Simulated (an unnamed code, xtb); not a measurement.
## Isomers of C7H7OP in order of energy

10 gas-phase structures of C7H7OP, from a drawn sample of its isomers (lower ones may exist). Each was relaxed with GFN2-xTB; where two conformers were screened, the lower at r2SCAN-D4/def2-SVP is listed:

A. `CC1=C(C=O)C=CP=C1`, a singlet
B. `CC(=O)C1=CC=CC=P1`, a singlet
C. `CC1=CC(C=O)=PC=C1`, a singlet
D. `CC1=PC=C(C=O)C=C1`, a singlet
E. `C#CC1=C(C)OC(C)=P1`, a singlet
F. `CC(=O)C1=CC=PC=C1`, a singlet
G. `CC1=CC=CP=C1C=O`, a singlet
H. `C=CC1=C(C=C)P=CO1`, a singlet
I. `CC(=O)C1=CC=CP=C1`, a singlet
J. `CC1=PC=CC(C=O)=C1`, a singlet

Q: Which do you expect lowest at r2SCAN-D4/def2-SVP, and how would the others follow?

A: Calculated order at r2SCAN-D4/def2-SVP: B (0.0), F (0.6), I (2.1), C (13.3), J (14.8), D (15.6), A (17.2), G (18.4), H (159.6), E (196.8) kJ/mol. Less than 1 kcal/mol parts B and F; F and I; C and J; J and D; D and A; A and G, so the order within those pairs means little.

Energies above the lowest of each column, in kJ/mol; the last columns are at B3LYP/def2-SVP geometries and were run for some of them only (a dash: not run or not comparable):

```
structure  GFN2-xTB  HF/STO-3G  r2SCAN-D4/def2-SVP  B3LYP/def2-SVP  CCSD(T)/def2-SVP + ΔMP2/def2-TZVPP
        B       0.0        3.0                 0.0             0.1                                 0.4
        F       6.4        0.0                 0.6             0.0                                 0.0
        I      10.4        3.1                 2.1             2.1                                 1.3
        C      13.2       11.4                13.3            12.1                                12.9
        J      18.5       14.1                14.8            13.8                                15.1
        D      22.6       16.1                15.6            15.2                                   –
        A      17.3       19.1                17.2               –                                   –
        G      15.7       25.0                18.4               –                                   –
        H      92.0      155.7               159.6               –                                   –
        E      92.2      103.2               196.8               –                                   –
```

CCSD(T)/def2-SVP + ΔMP2/def2-TZVPP has B and F and I within 1 kcal/mol of each other at the bottom, and every level picks one of them. CCSD(T)/def2-SVP + ΔMP2/def2-TZVPP orders those it was run on as F (0.0), B (0.4), I (1.3), C (12.9), J (15.1) kJ/mol. Less than 1 kcal/mol parts F and B; B and I; C and J, so the order within those pairs means little. Flexible structures stand in one conformer each, not always the lowest. I keeps a small imaginary mode. Frequencies (GFN2-xTB) were run for B, C, F, I, J alone. ΔMP2 is the change of the MP2 energy from the smaller to the larger basis.

Over these structures GFN2-xTB departs from r2SCAN-D4/def2-SVP by 28.4 kJ/mol on average once a common shift is removed. The r2SCAN-D4/def2-SVP energy: about 4.8 s on a shared host (unnamed code).

Hardware used for the timed runs behind this: 2 threads of Arm Neoverse V2. The machines were shared with other jobs. The unnamed code was a development build.
